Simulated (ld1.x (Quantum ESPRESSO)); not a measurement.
# Nd (Z = 60) PAW: all-electron and pseudo phase curves

```json
{
 "Element": "neodymium",
 "Generator": "ld1.x (Quantum ESPRESSO) 7.5",
 "Type": "PAW",
 "Functional": "PBE",
 "Relativity": "scalar-relativistic",
 "Frozen core": "[Kr] 4d10",
 "Valence charge": "14",
 "Reference configuration": "4f4 5s2 5p6 5d0 6s2 6p0",
 "Partial waves": "5s (bound): rcut 1.90, rcutus 2.25 bohr; 6s (bound): rcut 1.90, rcutus 2.25 bohr; 5p (bound): rcut 2.25, rcutus 2.50 bohr; 6p (bound, empty): rcut 2.25, rcutus 2.50 bohr; 5d (bound, empty): rcut 2.50, rcutus 3.15 bohr; 5d channel at 1.1 Ry: rcut 2.50, rcutus 3.15 bohr; 4f (bound): rcut 1.25, rcutus 1.60 bohr; 4f channel at 0.5 Ry: rcut 1.25, rcutus 1.60 bohr",
 "Local potential": "all-electron potential smoothed inside 2.70 bohr (lloc = -1)",
 "Core correction": "a·sin(br)/r model core, default radius (core density twice the valence density)",
 "Augmentation charge": "BESSEL, radius 0.95 bohr"
}
```

The phase is arctan(r·u′/u) with u = r·R(r), unwrapped; energies in Ry, scanned from -5 to 5 Ry. A pole is an energy at which the radial function vanishes at the test radius. The pseudo phase is shifted by a multiple of π to meet the all-electron one at the reference energy, and phase errors are pseudo minus all-electron; the curves can meet again beyond the range given. Levels narrower than the energy grid can be missing from the lists of poles.

Q: For each channel, where are the poles, and over which energies does the pseudopotential scatter like the atom?

A:

```
channel  radius (bohr)  reference energy (Ry)  poles, all-electron  poles, pseudo  unbroken range about the reference energy with phases within 0.05 rad  phase error 1 Ry above the reference energy (rad)
      s           3.40                  -0.26          -2.95, 1.60    -2.95, 1.61                                                              below 3.7                                             +0.001
      p           3.40                  -0.09          -1.54, 2.60    -1.54, 2.21                                                              below 2.3                                             -0.026
      d           3.40                  -0.14           0.39, 4.42     0.38, 2.36                                                              below 1.5                                             -0.002
      f           3.40                  -0.13          -0.10, 2.62    -0.10, 2.64                                                              below 3.9                                             +0.000
```

The ghost test of this file was not conclusive. Its overlap operator is not positive definite in a basis up to 400 Ry (lowest eigenvalue s -0.12, d -0.15), so the file is unfit for use: the generalised eigenproblem breaks down once the basis is large enough, and its test numbers describe a broken file.

Phases in the f channel:

```tsv
E (Ry)	all-electron	pseudo
-5.00	1.445	1.445
-4.48	1.439	1.439
-3.96	1.431	1.431
-3.44	1.422	1.422
-2.92	1.412	1.412
-2.40	1.398	1.398
-1.88	1.380	1.380
-1.36	1.355	1.355
-0.84	1.315	1.315
-0.32	1.200	1.200
0.20	-1.904	-1.904
0.72	-2.192	-2.192
1.24	-3.477	-3.475
1.76	-4.428	-4.426
2.28	-4.641	-4.638
2.80	-4.745	-4.740
3.32	-4.835	-4.824
3.84	-4.979	-4.941
4.36	-5.548	-5.261
4.88	-7.330	-6.893
```

Time and hardware: the calculation behind this took 1.7 s of wall time on one thread (processor not recorded).
